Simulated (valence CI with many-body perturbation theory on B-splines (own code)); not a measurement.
The numbers below are computed, except where a source is named.
**Hyperfine factors and g values of Fr⁵⁴⁺**

Method: valence CI with perturbative core correlation (CI+MBPT): five valence electrons over a frozen Dirac-Fock core [Ar] 3d10, radial functions for each j: 11 s, 11 p, 10 d, 8 f, 5 g, 2 h, with the one-electron correlation potential Σ1 (screened to all orders), the two-electron term Σ2, the three-electron term Σ3, Breit, model QED; selected single and double excitations, second order for the rest, scaled by the run's own slope (own B-spline code, finite nucleus).

The last digits are not significant, and no measured levels were compared; by estimate large intervals hold to a few tenths of a per cent, small ones and those within an open d or f shell to about a per cent. Among the levels kept, up to 2100 cm⁻¹ of a level comes from second order outside the variational space, and about a tenth of that is noise between levels of different J, which matters for small intervals.

A/g_I is the dipole constant over the nuclear g factor μ/I (μ in nuclear magnetons, uniformly magnetised nucleus), B/Q the quadrupole constant per barn. Both hold the static response of the core; the bare values leave it out. Large factors of s and p1/2 electrons are usually good to 5 to 10 %; those of open d and f shells near neutrality can be off by tens of per cent, and small factors of p3/2, d and f electrons come from cancelling terms and can be off by a factor of two or in sign, in half-filled shells by more. B is blank for J = 1/2, where it vanishes, and for nearly pure S terms. Energies count from the lowest level.

Levels are named by their leading jj configuration (3d3/2^4 stands for four electrons in 3d with j = 3/2), which in mixed levels can hold well under half, so a name can repeat and another be missing. Letters in brackets count levels of one name in rising energy.

```csv
Level,E (× 10³ cm⁻¹),g,A/g_I (MHz),A/g_I bare,B/Q (MHz/b),B/Q bare
(4s^2 4p1/2^2 4p3/2) J=3/2,0.00,1.344,108000,104000,223000,217000
(4s^2 4p1/2^2 4d3/2) J=3/2,1624.0,0.784,55600,55900,39100,38800
(4s^2 4p1/2 4p3/2^2) J=3/2,1776.2,1.459,-125000,-123000,15800,15400
(4s^2 4p1/2 4p3/2^2) J=5/2,1830.9,1.192,346000,336000,-369,-335
(4s^2 4p1/2 4p3/2^2) J=1/2,1901.2,0.655,1290000,1260000,,
(4s^2 4p1/2^2 4d5/2) J=5/2,2078.8,1.201,27200,27500,29000,28800
(4s 4p1/2^2 4p3/2^2) J=5/2,2857.5,1.466,814000,791000,45900,44700
(4s 4p1/2^2 4p3/2^2) J=1/2,3012.1,2.055,3600000,3500000,,
(4s 4p1/2^2 4p3/2^2) J=3/2,3028.1,1.176,-571000,-555000,-32000,-31200
(4s^2 4p1/2 4p3/2 4d3/2) J=5/2 [a],3390.0,0.959,259000,253000,-24500,-23500
(4s^2 4p1/2 4p3/2 4d3/2) J=3/2 [a],3397.7,0.901,238000,233000,-136000,-132000
(4s^2 4p1/2 4p3/2 4d3/2) J=1/2 [a],3398.5,0.191,536000,526000,,
(4s^2 4p1/2 4p3/2 4d3/2) J=7/2,3446.9,1.026,254000,248000,247000,242000
(4s^2 4p1/2 4p3/2 4d3/2) J=5/2 [b],3596.6,1.163,-12600,-12000,233000,227000
(4s^2 4p1/2 4p3/2 4d3/2) J=3/2 [b],3615.7,1.195,38800,37500,19100,18200
(4s^2 4p1/2 4p3/2 4d3/2) J=1/2 [b],3624.7,1.698,553000,535000,,
(4s^2 4p3/2^3) J=3/2,3687.4,1.312,112000,108000,-239000,-232000
(4s^2 4p1/2 4p3/2 4d5/2) J=7/2 [a],3772.2,1.308,-82200,-79700,248000,241000
(4s^2 4p1/2 4p3/2 4d5/2) J=9/2,3834.6,1.185,191000,186000,247000,241000
(4s^2 4p1/2 4p3/2 4d5/2) J=3/2 [a],3836.3,1.348,-202000,-196000,-89100,-86600
(4s^2 4p1/2 4p3/2 4d5/2) J=5/2 [a],3857.0,1.121,273000,266000,-166000,-161000
(4s^2 4p1/2^2 4f5/2) J=5/2,3869.1,0.847,3780,5060,3300,2190
(4s^2 4p1/2 4p3/2 4d5/2) J=5/2 [b],3965.2,1.278,-93700,-90800,12200,12200
(4s^2 4p1/2 4p3/2 4d5/2) J=7/2 [b],3974.6,1.128,224000,219000,-4520,-3940
(4s^2 4p1/2 4p3/2 4d5/2) J=3/2 [b],4000.9,0.933,392000,383000,24700,24200
(4s^2 4p1/2^2 4f7/2) J=7/2,4005.3,1.139,12000,12700,-2890,-4500
(4s^2 4p1/2 4p3/2 4d5/2) J=1/2,4016.2,1.213,-433000,-418000,,
(4s 4p1/2^2 4p3/2 4d3/2) J=5/2 [a],4455.8,1.262,620000,603000,69200,67300
(4s 4p1/2^2 4p3/2 4d3/2) J=3/2 [a],4462.5,1.278,364000,353000,-928,-1300
(4s 4p1/2^2 4p3/2 4d3/2) J=1/2 [a],4464.8,2.377,1980000,1930000,,
(4s 4p1/2^2 4p3/2 4d3/2) J=7/2,4510.2,1.252,589000,573000,233000,228000
(4s 4p1/2^2 4p3/2 4d3/2) J=3/2 [b],4601.7,1.001,258000,251000,-124000,-121000
(4s 4p1/2^2 4p3/2 4d3/2) J=1/2 [b],4668.1,0.546,565000,552000,,
(4s 4p1/2^2 4p3/2 4d3/2) J=5/2 [b],4669.2,0.920,-239000,-231000,155000,151000
(4s 4p1/2 4p3/2^3) J=3/2 [a],4688.6,1.547,686000,666000,-196000,-191000
(4s 4p1/2 4p3/2^3) J=5/2,4776.7,1.304,1030000,1000000,-266000,-259000
(4s 4p1/2^2 4p3/2 4d5/2) J=9/2,4828.4,1.346,462000,450000,248000,242000
(4s 4p1/2 4p3/2^3) J=1/2,4885.0,1.360,-1360000,-1330000,,
(4s 4p1/2 4p3/2^3) J=3/2 [b],4895.7,1.082,180000,175000,-39800,-38700
(4s 4p1/2^2 4p3/2 4d5/2) J=5/2 [a],4922.8,1.378,717000,698000,-127000,-124000
```

The run behind this took 3.7 min of wall time on one thread of Intel Xeon 6975P-C (Granite Rapids). The host was shared with other jobs.
